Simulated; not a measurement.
## Energy profile

The step: CH₈N₂Si ([CH3][Si]([NH2])[NH3]) → SiN₂H₄ ([NH2][Si][NH2]) + CH₄; bonds formed: C2–H3; dative contacts that become bonds: Si1–N5; bonds broken: Si1–C2, H3–N5 (atoms numbered as in the saddle structure below).

Si1  (-0.627, -0.989, 0.250)
C2  (1.409, -0.155, 0.480)
H3  (0.611, -0.014, -0.671)
N4  (-1.553, 0.344, 0.875)
N5  (-0.393, -0.212, -1.478)
H6  (2.172, -0.899, 0.239)
H7  (1.250, -0.172, 1.562)
H8  (1.816, 0.847, 0.264)
H9  (-1.377, 1.325, 0.706)
H10  (-2.028, 0.214, 1.754)
H11  (-1.007, 0.552, -1.722)
H12  (-0.274, -0.841, -2.259)
(Å)

Electronic energies by CCSD(T) at an estimated basis limit (MP2 extrapolated from triple and quadruple zeta, plus CCSD(T) − MP2 in triple zeta), on PBE0-D4/def2-TZVP structures; CH8N2Si, singlet; no counterpoise correction. Basis: def2-TZVPP and def2-QZVPP; cores frozen in the correlated methods. Extrapolation: Hartree–Fock as exp(−7.88 √X), correlation as X^−2.97.

Problem. Give the profile in kcal/mol, counted from the start structure. (To be estimated.)

Solution. By the calculation:
```json
{"point": "start structure", "kcal/mol": "0.00"}
{"point": "saddle", "kcal/mol": "37.94"}
{"point": "end structure", "kcal/mol": "-15.18"}
{"point": "separated: SiN2H4 (linked as [NH2][Si][NH2]; Si1, N4, N5, H9, H10, H11, H12; singlet) + CH4 (C2, H3, H6, H7, H8; singlet)", "kcal/mol": "-13.91"}
```

The T1 diagnostic stays at or below 0.013.

For scale, one of the runs: CCSD(T)/def2-TZVPP, 247 basis functions, launched by `dft run in.yaml --threads 4 --pin off --events-out ev --progress --plain --max-ram 9574MiB`. Hardware: 4 CPU threads of an Arm Neoverse V2, shared host. Wall time 93 s; peak host memory 5.1 GiB.
